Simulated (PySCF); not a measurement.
A side-by-side comparison of computed properties.

First species: Chloromethylfluorosilane, CH4ClFSi.
Cartesian coordinates in Å at the GFN2-xTB level; atoms count from 1:
```xyz
8
CH4ClFSi angstrom
F      1.558   -1.315   -0.506
Si     0.940    0.025    0.142
C     -0.935   -0.085   -0.182
Cl    -1.747    1.360    0.491
H      1.234   -0.046    1.562
H      1.536    1.131   -0.586
H     -1.180   -0.113   -1.242
H     -1.397   -0.948    0.295
```

Second species: C4H12OP2.
SMILES: `COCP(C)CP`

Levels: B3LYP/def2-SVPD for dipole moment, HOMO energy, LUMO energy, HOMO–LUMO gap, static isotropic polarisability and electronic spatial extent ⟨r²⟩ about the centre of nuclear charge; TDDFT B3LYP/def2-SVPD for lowest singlet excitation; TDA B3LYP/def2-SVPD for lowest triplet excitation (Tamm–Dancoff); GFN2-xTB for rotational constant A and rotational constant C. Geometries: GFN2-xTB. Each species is one conformer at its optimised geometry, gas phase, non-relativistic unless stated. Electronic properties by PySCF.

The conformers computed, where there is a choice (atom-mapped SMILES and torsion angles):
- `[F:1][SiH2:2][CH2:3][Cl:4]`: F1–Si2–C3–Cl4 180°
- `[CH3:1][O:2][CH2:3][P:4]([CH3:5])[CH2:6][PH2:7]`: C1–O2–C3–P4 -75°, O2–C3–P4–C5 -166°, C3–P4–C6–P7 53°, H–P7–C6–P4 55°, H–P7–C6–P4 146°

(1) Which has the higher LUMO energy?

(2) Which has the higher HOMO energy?

(3) Which of the two has the higher rotational constant A, and by how much?

(4) Which has the higher S1 energy?

(5) Which of the two has the higher ⟨r²⟩, and by how much?

(6) Which of the two has the higher T1 energy, and by how much?

(7) Which has the higher rotational constant C?

(8) Which of the two has the higher dipole moment, and by how much?

Answers

(1) The second: 0.26 eV against -0.66 eV, a difference of 0.92 eV.

(2) The second: -6.23 eV against -8.21 eV, a difference of 1.98 eV.

(3) The first: 17.450 GHz against 2.016 GHz, a difference of 15.434 GHz.

(4) The first: 6.42 eV against 5.62 eV, a difference of 0.80 eV.

(5) The second: 1273 bohr² against 643 bohr², a difference of 630 bohr².

(6) The first: 5.89 eV against 5.06 eV, a difference of 0.83 eV.

(7) The first: 1.681 GHz against 0.990 GHz, a difference of 0.691 GHz.

(8) The second: 1.90 D against 0.16 D, a difference of 1.74 D.

On the first: The principal polarisabilities are 46.5, 49.5 and 61.4 au; their mean is the isotropic value. The polarisability is 7.78 Å³ as a volume (1 au = 0.148185 Å³), or 1.05 au for each of the 50 electrons.

On the second: The principal polarisabilities are 90.1, 110.5 and 124.1 au; their mean is the isotropic value. The dipole equals about 6.3 × 10⁻³⁰ C·m (1 D = 3.33564 × 10⁻³⁰ C·m).

Run times: of two timed runs behind this (TDDFT B3LYP/def2-SVPD; inputs of 8 to 19 atoms), the shorter took 5.5 s of wall time and the longer 68 s, on one thread (processor not recorded).
